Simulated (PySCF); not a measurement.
Species: cyclo[22]carbon `c1c#cc#cc#cc#cc#cc#cc#cc#cc#cc#cc#1`, charge 0, multiplicity 1, gas phase. Level: CAM-B3LYP-D3(BJ)/def2-SVP (PySCF). The geometry has D11h symmetry (within 0.05 Å) and had no frequency check at the DFT level, so a distortion to lower symmetry isn't ruled out. 1 Ha = 27.2114 eV.

```
state (all at the geometry of the parent)  total energy (Ha)
-----------------------------------------  -----------------
parent, N electrons                               -836.56122
N − 1 electrons                                   -836.26234
N + 1 electrons                                   -836.63779
```

The lowest singlet excitation (Tamm–Dancoff, same level and geometry) is 2.44 eV; the HOMO lies at -7.78 eV against the vacuum level. Excitations are Tamm–Dancoff values on a coarser integration grid. The basis has no diffuse functions, so Rydberg states are missing or too high.

**Question.** Work out the vertical ionisation energy, the vertical electron affinity and the fundamental gap. How much is the lowest singlet exciton bound, and how far is −ε(HOMO) from the ionisation energy?

**Answer.** IE = E(N − 1) − E(N) = 0.29888 Ha = 8.13 eV. EA = E(N) − E(N + 1) = 0.07657 Ha = 2.08 eV. Both are measured against an electron at rest far away. Fundamental gap IE − EA = 6.05 eV. The basis has no diffuse functions, which puts the anion too high, so the affinity is too small and the gap too large. Exciton binding = fundamental gap − S1 = 6.05 − 2.44 = 3.61 eV for the lone molecule; screening in a film lowers it. IE − (−ε(HOMO)) = 8.13 − 7.78 = 0.35 eV, which is zero for the exact functional.
